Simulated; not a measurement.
Species: Al5+. Configuration: [He] 2s2 2p(up 2, down 2) (spins set by hand, not the high-spin state).

Calculated with a radial shooting solver on a logarithmic mesh with Libxc functionals: scalar-relativistic Kohn-Sham, r2SCAN, spin-polarised, spherical densities, finite nucleus; meta-GGA in the generalised Kohn-Sham scheme; Fermi nuclear charge, rms radius 3.061 fm.

Energy parts (eV):
total: -6272.737
kinetic: 6288.261
electron-nucleus: -14125.877
Hartree: 1983.507
exchange-correlation: -418.627

Orbitals (lengths in bohr, moments of r in powers of bohr):
orbital  occ.  eigenvalue (eV)  <1/r>
1s          2        -1649.692  12.65
2s          2        -215.7284  2.508
2p          4        -177.3917  2.406

The highest occupied level is 2p at -177.39 eV. Summed over all electrons, <r^2> = 2.281 bohr^2, which gives a Langevin (diamagnetic) susceptibility term of -1.81 x 10^-6 cm^3/mol. The electron density at the nucleus is 1513 e/bohr^3 (large components only).

Timing: the calculation behind this needed 0.06 s on one thread (processor not recorded).
